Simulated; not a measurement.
Results of a calculation; reference values are marked as such.
La17+, 40 electrons, occupied as [Ar] 3d10 4s1 4p6 4d4 5p1 (not the ground configuration).

Code: a radial shooting solver on a logarithmic mesh with Libxc functionals. Model: scalar-relativistic Kohn-Sham, PBE, spin-polarised, spherical densities, finite nucleus; open shells are filled with parallel spins first (spin-orbit coupling, left out, can overturn this in heavy ions); Fermi nuclear charge, rms radius 4.855 fm.

Energy parts (Ry):
| part | energy |
|---|---|
| total | -16742.7525 |
| kinetic | 17721.2205 |
| electron-nucleus | -39317.7584 |
| Hartree | 5230.4512 |
| exchange-correlation | -376.6658 |

Orbitals (lengths in bohr, moments of r in powers of bohr):
1s up: occ. 1; eigenvalue (Ry) -2879.126; <1/r> 62.01
1s down: occ. 1; eigenvalue (Ry) -2879.071; <1/r> 62.01
2s up: occ. 1; eigenvalue (Ry) -484.3816; <1/r> 14.28
2s down: occ. 1; eigenvalue (Ry) -484.1708; <1/r> 14.29
2p up: occ. 3; eigenvalue (Ry) -437.4128; <1/r> 13.55
2p down: occ. 3; eigenvalue (Ry) -437.2364; <1/r> 13.56
3s up: occ. 1; eigenvalue (Ry) -126.7207; <1/r> 5.198
3s down: occ. 1; eigenvalue (Ry) -126.5846; <1/r> 5.199
3p up: occ. 3; eigenvalue (Ry) -111.7235; <1/r> 4.930
3p down: occ. 3; eigenvalue (Ry) -111.5727; <1/r> 4.932
3d up: occ. 5; eigenvalue (Ry) -90.34463; <1/r> 4.681
3d down: occ. 5; eigenvalue (Ry) -90.14287; <1/r> 4.682
4s up: occ. 1; eigenvalue (Ry) -46.74084; <1/r> 2.288
4s down: occ. 0; eigenvalue (Ry) -45.98342; <1/r> 2.288
4p up: occ. 3; eigenvalue (Ry) -41.53777; <1/r> 2.151
4p down: occ. 3; eigenvalue (Ry) -40.78780; <1/r> 2.148
4d up: occ. 4; eigenvalue (Ry) -33.98567; <1/r> 1.965
4d down: occ. 0; eigenvalue (Ry) -33.25514; <1/r> 1.961
5p up: occ. 1; eigenvalue (Ry) -21.19842; <1/r> 1.138
5p down: occ. 0; eigenvalue (Ry) -20.77777; <1/r> 1.134

The highest occupied level is 5p up at -288.42 eV. The configuration is held as typed, so some empty levels lie below it. Summed over all electrons, <r^2> = 8.567 bohr^2, which gives a Langevin (diamagnetic) susceptibility term of -6.79 x 10^-6 cm^3/mol. The electron density at the nucleus is 3.638e+05 e/bohr^3 (large components only). Spin moment in Bohr magnetons: 6. The density falls to 0.001 e/bohr^3 at r = 2.15 bohr. The spin density at the nucleus is 1005 e/bohr^3 (1s 2, 2s -6, 3s -0, 4s 1009).

Run on one thread of a shared host, so times are rough (Arm Neoverse N1): 0.23 s of CPU time, 0.23 s wall, 14 iterations on 2189 mesh points.
